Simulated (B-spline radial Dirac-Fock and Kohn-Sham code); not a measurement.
## Photoelectron lines of Cm⁵⁺ at 5520 eV

System: curium as Cm⁵⁺, [Rn] 5f5.

Level of theory: independent-particle photoionisation in a Dirac-Hartree-Slater potential with a Latter tail, all multipoles, thresholds from Dirac-Fock ΔSCF; an atomic code on a B-spline grid. The asymmetry parameter β is from the dipole term alone. Kinetic energies are from the vacuum level. Open shells are spread statistically over j, without multiplet splitting.

| subshell | electrons | binding (eV) | kinetic (eV) | σ (kb) | β |
| --- | --- | --- | --- | --- | --- |
| 3p3/2 | 4 | 4920.3 | 599.7 | 52.1 | 0.97 |
| 3d3/2 | 4 | 4300.4 | 1219.6 | 77.9 | 0.89 |
| 3d5/2 | 6 | 4085.5 | 1434.5 | 104 | 1.07 |
| 4s | 2 | 1764.8 | 3755.2 | 4.77 | 1.72 |
| 4p1/2 | 2 | 1582.1 | 3937.9 | 6.20 | 1.66 |
| 4p3/2 | 4 | 1286.6 | 4233.4 | 14.4 | 1.65 |
| 4d3/2 | 4 | 997.4 | 4522.6 | 14.4 | 1.39 |
| 4d5/2 | 6 | 943.9 | 4576.1 | 19.2 | 1.36 |
| 4f5/2 | 6 | 561.3 | 4958.7 | 5.85 | 1.03 |
| 4f7/2 | 8 | 547.3 | 4972.7 | 7.14 | 0.99 |
| 5s | 2 | 461.7 | 5058.3 | 1.39 | 1.74 |
| 5p1/2 | 2 | 386.3 | 5133.7 | 1.68 | 1.72 |
| 5p3/2 | 4 | 313.4 | 5206.6 | 3.65 | 1.71 |
| 5d3/2 | 4 | 199.5 | 5320.5 | 2.94 | 1.45 |
| 5d5/2 | 6 | 188.3 | 5331.7 | 3.87 | 1.38 |
| 5f5/2 | 2.14 | 69.63 | 5450.4 | 0.271 | 1.03 |
| 5f7/2 | 2.86 | 68.09 | 5451.9 | 0.327 | 0.99 |
| 6s | 2 | 120.6 | 5399.4 | 0.322 | 1.75 |
| 6p1/2 | 2 | 94.40 | 5425.6 | 0.344 | 1.73 |
| 6p3/2 | 4 | 79.75 | 5440.2 | 0.710 | 1.72 |

Branching ratios of the spin-orbit partners (statistical value in brackets): 3d 1.34 (1.50), 4p 2.33 (2.00), 4d 1.33 (1.50), 4f 1.22 (1.33), 5p 2.17 (2.00), 5d 1.32 (1.50), 5f 1.21 (1.33), 6p 2.06 (2.00).

Run: 12 s of CPU time on 1 thread of Neoverse-N1 (shared host), peak memory 0.46 GiB.

Values without a named source are computed, but for edge energies of neutral atoms, which are taken from tables.
